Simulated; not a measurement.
Reaction (formal exchange of groups at a Te–C bond): `N=C([SiH3])[TeH]` + `C=CC` → `C=CC[TeH]` + `N=C[SiH3]`

Isolated molecules relaxed with PBE0-D4/def2-TZVP; ΔE leaves out vibrations. CBS: MP2 limit from def2 TZ/QZ plus the TZ coupled-cluster correction, frozen cores. Functionals use def2-TZVPP. B3LYP here is the variant with VWN-RPA as its local correlation; programs differ in this. def2 core potentials past Kr. For Te outer-core shells are correlated without core-valence functions, which leaves a few kJ/mol of doubt a bond. Each species was taken in one conformer, which may not be the lowest.

`N=C([SiH3])[TeH]`:

Cartesian coordinates in Å:
```
N -1.950 -0.231 -0.356
C -0.839 0.073 0.163
Si 0.880 -0.281 -0.545
Te -0.923 1.091 2.034
H -1.831 -0.715 -1.249
H 1.643 -1.131 0.402
H 1.605 0.997 -0.755
H 0.685 -0.988 -1.840
H 0.731 1.184 2.146
```

`C=CC`:

Z-matrix (Å, degrees):
```
C
C 1 1.490
H 1 1.095 2 111.0
H 1 1.095 2 111.0 3 118.3
H 1 1.092 2 111.5 3 -120.8
C 2 1.325 1 125.1 3 120.8
H 2 1.088 1 116.2 3 -59.2
H 6 1.084 2 121.6 1 -180.0
H 6 1.086 2 121.4 1 0.0
```

`C=CC[TeH]`:

```xyz
10

C    -0.624   -0.347    1.599
C    -0.215   -0.540    0.351
C     0.710    0.357   -0.374
Te   -0.241    1.393   -2.028
H    -0.293    0.509    2.178
H    -1.307   -1.035    2.082
H    -0.575   -1.406   -0.201
H     1.550   -0.172   -0.823
H     1.099    1.150    0.265
H    -0.105    0.093   -3.048
```

`N=C[SiH3]`:

```xyz
8

N    -0.928    1.105   -0.922
C    -0.751    0.051   -0.237
Si    0.960   -0.333    0.464
H    -1.897    1.189   -1.238
H    -1.570   -0.657   -0.033
H     1.413   -1.650   -0.061
H     0.862   -0.444    1.945
H     1.910    0.737    0.082
```

```tsv
level	ΔE (kJ/mol)	difference from CCSD(T)/CBS
PBE-D4	34.7	11.1
PBE0-D4	29.3	5.7
B3LYP-D4	29.0	5.4
ωB97X-V	24.0	0.4
ωB97M-V	24.4	0.8
PBE0	27.7	4.1
B3LYP	25.7	2.1
HF/def2-TZVPP	12.9	-10.7
MP2/def2-TZVPP	25.7	2.1
SCS-MP2/def2-TZVPP	22.0	-1.6
CCSD/def2-TZVPP	19.9	-3.7
MP2/def2-QZVPP	26.4	2.8
SCS-MP2/def2-QZVPP	22.6	-1.0
HF/CBS(def2)	13.4	-10.2
MP2/CBS(def2)	26.7	3.1
CCSD/CBS(def2)	20.8	-2.8
CCSD(T)/CBS	23.6	0
```

Largest T1 diagnostic among the species: 0.013.

The D4 term adds +3.2 kJ/mol with B3LYP and +1.6 kJ/mol with PBE0; it sums over pairs of atoms, weighted by their polarisabilities, and B3LYP, whose exchange is more repulsive, gets the larger term. From PBE to PBE0 (25 % exact exchange), in def2-TZVPP and without D4, ΔE moves by −5.1 kJ/mol.

CCSD(T)/CBS has its own doubt, a few kJ/mol and more with outer-core shells, so smaller differences from it don't rank the levels.

Wall-clock times of runs on species here (8 to 10 atoms): PBE-D4/def2-TZVPP single point (4 runs), 1.1 to 2.3 s each; B3LYP-D4/def2-TZVPP single point (4 runs), 1.4 to 4.1 s each; B97M-V/def2-TZVPP single point (3 runs), 3.1 to 6 s each; wB97M-V/def2-TZVPP single point (4 runs), 3.3 to 11 s each; PBE0-D4/def2-TZVP relaxation (4 runs), 17 to 38 s each; CCSD(T)/def2-TZVPP single point (4 runs), 11 s to 2.1 min each. They ran on 2 to 4 threads of Arm Neoverse V1 or Arm Neoverse V2 (where recorded). Some hosts were shared, so the times are rough. The program was a development build.
